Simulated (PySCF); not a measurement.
## Removing the step error of a finite difference

System: C₄H₁₄AlNSi (SMILES C[SiH2][N](C)[Al]([CH3])[CH3]), singlet, at a GFN2-xTB geometry (such geometries of metal compounds can be far from the true shape), atoms displaced at random by about 0.03 Å a coordinate. Level: TPSS/STO-3G, gradient in PySCF. Sums are taken with unrounded values, so a last digit can differ.

Central differences of the energy along x of atom 17 gave a gradient component of -0.006466 Eh/bohr at step 0.05 and -0.006702 Eh/bohr at step 0.2 (atomic units).

**Question.** Extrapolate to zero step.

**Answer.** The leading error of a symmetric difference goes as h², so A(h) = A0 + c h². Then c = (-0.006702 - (-0.006466))/(0.2² - 0.05²) = -0.00629 (atomic units) and A0 = -0.006466 - c × 0.05² = -0.006450 Eh/bohr. The analytic value from the same program and level (with grid response) is -0.006450 Eh/bohr: the smaller step missed it by -0.000016, the extrapolation by -0.000001.
